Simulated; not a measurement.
Reactions of CH₇GeNSi (`C=N[SiH2][GeH3]`).

Program: an electronic-structure code. Geometries: PBE0-D4/def2-TZVP. ΔE: electronic, gas phase. CCSD(T)/CBS adds triple-zeta CCSD(T) − MP2 to the extrapolated MP2 energy (def2 sets, frozen cores). This one scheme is used for every species. DFT in def2-TZVPP. B3LYP here is the variant with VWN-RPA as its local correlation; programs differ in this. Elements past krypton have def2 core potentials. For Ge, Sb outer-core shells are correlated without core-valence functions, which leaves a few kJ/mol of doubt a bond. Scalar relativity is left out up to krypton. One conformer a species, not always the lowest.

```csv
reaction,ωB97X-V (kcal/mol),HF/CBS(def2) (kcal/mol),CCSD/CBS(def2) (kcal/mol),B3LYP-D4 (kcal/mol),CCSD(T)/CBS(def2) (kcal/mol)
`C=N[SiH2][GeH3]` + `[SiH3][GeH2][SiH3]` → `[SiH3][GeH2][SiH2][SiH2][GeH3]` + `C=N`,3.4,10.6,3.7,3.8,2.8
`C=N[SiH2][GeH3]` + NH₃ → `C=N[SiH2]N` + GeH₄,-10.8,-15.2,-10.5,-10.0,-10.0
`C=N[SiH2][GeH3]` + `CN([SiH2]O)[SiH2]O` → `C[N]([GeH3])[SiH2]O` + `C=N[SiH2][SiH2]O`,19.7,21.0,20.7,20.5,20.3
`C=N[SiH2][GeH3]` + `[Cl][SbH2]` → `[GeH3][SbH2]` + `C=N[SiH2]Cl`,-20.0,-20.7,-20.7,-19.5,-20.7
`C=N[SiH2][GeH3]` + H–F → `F[SiH2][GeH3]` + `C=N`,-21.9,-25.6,-21.4,-21.0,-20.5
`C=N[SiH2][GeH3]` + `CCNC` → `C=N[SiH2]C` + `CN[CH2][GeH3]`,-0.4,-0.5,-0.9,0.1,-1.0
`C=N[SiH2][GeH3]` + H₂O → `O[SiH2][GeH3]` + `C=N`,-11.6,-13.7,-11.1,-10.6,-10.6
`C=N[SiH2][GeH3]` + `COC(N)(F)F` → `CO[SiH2][GeH3]` + `C=NC(N)(F)F`,-10.2,-9.6,-10.9,-10.7,-10.8
`C=N[SiH2][GeH3]` + CH₃NH₂ → `C=N[SiH2]NC` + GeH₄,-11.5,-14.5,-11.2,-11.1,-11.0
`C=N[SiH2][GeH3]` + `N=[C](O)[AlH2]` → `[AlH2][SiH2][GeH3]` + `C=NC(=N)O`,7.0,8.7,8.5,8.5,8.3
```

Largest T1 diagnostic: 0.015, for `C=NC(=N)O`.

Wall times of runs on species here (2 to 17 atoms): PBE0-D4/def2-TZVPP single point (28 runs), 0.15 to 8 s each on 2 to 4 threads, plus one NVIDIA H100 GPU for 3 of the runs; PBE0-D4/def2-TZVP vibrational analysis (20 runs), 0.8 s to 3.3 min each on 2 to 4 threads. They ran on various AMD EPYC, Arm Neoverse and Intel Xeon processors (where recorded). Some hosts and some GPUs were shared, and the program was a development build.
